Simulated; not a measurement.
Computed with frozen-core CCSD(T)/cc-pVTZ // PBE0-D4/def2-TZVP. The geometry is that of the parent before the electron was removed.

Input:
```yaml
crystal:
  periodic: [false, false, false]
  atoms:
    - { symbol: C, position_ang: [0.594145, -1.01694, -0.506664] }
    - { symbol: Si, position_ang: [1.026596, 0.682506, -0.137887] }
    - { symbol: Si, position_ang: [-1.116543, 1.328601, -0.622885] }
    - { symbol: C, position_ang: [-0.617501, -0.529564, -0.122993] }
    - { symbol: H, position_ang: [0.952372, -2.036817, -0.52804] }
    - { symbol: H, position_ang: [2.050264, 0.802873, 0.95138] }
    - { symbol: H, position_ang: [-1.374358, 1.82864, 0.798787] }
    - { symbol: H, position_ang: [-1.358298, -1.121479, 0.418129] }
basis:
  gaussian: { orbitals: cc-pVTZ }
correlation:
  method: ccsd_t
total_charge: 1
magnetization:
  spin_polarized: true
  initial_magnetization: 1
```

Output:

```
WARN dft: RAYON_NUM_THREADS=2 ignored (pool sized by the plan → 2); use --threads N
Functional definition: HF
1062 factors; integrals over basis functions are off by at most 1.1e-3 eV
mean field evaluation 1: about -17831.0590 eV, gradient 3.7e1 eV
mean field evaluation 2: about -17831.0750 eV, gradient 3.7e1 eV
mean field evaluation 4: about -17839.3813 eV, gradient 3.9e0 eV
mean field evaluation 8: about -17839.7370 eV, gradient 2.2e-1 eV
mean field evaluation 16: about -17831.0599 eV, gradient 3.7e1 eV
mean field evaluation 32: about -17836.8820 eV, gradient 6.6e0 eV
mean field evaluation 64: about -17837.7387 eV, gradient 1.8e0 eV
mean field evaluation 96: about -17836.5571 eV, gradient 3.5e0 eV
mean field evaluation 128: about -17834.4315 eV, gradient 8.0e0 eV
mean field -17839.74076334 eV, -655.5983808420 hartree, gradient 1.7e-6 eV, S^2 0.820452; 5 other end points of the search recorded, 0 dependent functions left out
determinant -17839.74076334 eV, -655.5983808420 hartree, with singles and doubles -17854.64775044 eV, -656.1462025136 hartree
determinant -17837.88098342 eV, -655.5300351908 hartree, with singles and doubles -17853.05861723 eV, -656.0878029455 hartree
determinant -17836.95059100 eV, -655.4958439000 hartree, with singles and doubles -17852.31474843 eV, -656.0604662712 hartree
12 core orbitals not correlated
reference -17839.74076334 eV, -655.5983808420 hartree; 10, 9 occupied and 162, 163 virtual orbitals, 1062 factors
second order -13.59872203 eV of doubles, -0.00000000 eV of singles
cycle   1  -14.65404655 eV  change   -9.9e-1 eV  update   2.7e-2
cycle   2  -14.69220942 eV  change   -3.8e-2 eV  update   6.2e-3
cycle   3  -14.68947131 eV  change    2.7e-3 eV  update   2.9e-3
cycle   4  -14.69253020 eV  change   -3.1e-3 eV  update   1.5e-3
cycle   5  -14.69355738 eV  change   -1.0e-3 eV  update   8.7e-4
cycle   6  -14.69400218 eV  change   -4.4e-4 eV  update   4.4e-4
cycle   7  -14.69432912 eV  change   -3.3e-4 eV  update   2.8e-4
cycle   8  -14.69427391 eV  change    5.5e-5 eV  update   1.9e-4
cycle   9  -14.69414621 eV  change    1.3e-4 eV  update   1.0e-4
cycle  10  -14.69413373 eV  change    1.2e-5 eV  update   4.8e-5
cycle  11  -14.69414594 eV  change   -1.2e-5 eV  update   2.2e-5
perturbative correction -0.80135313 eV, -0.0294491843 hartree
Total energy: -17855.23626241 eV, -656.1678299297 hartree
```

Cost: roughly 5 core-minutes.
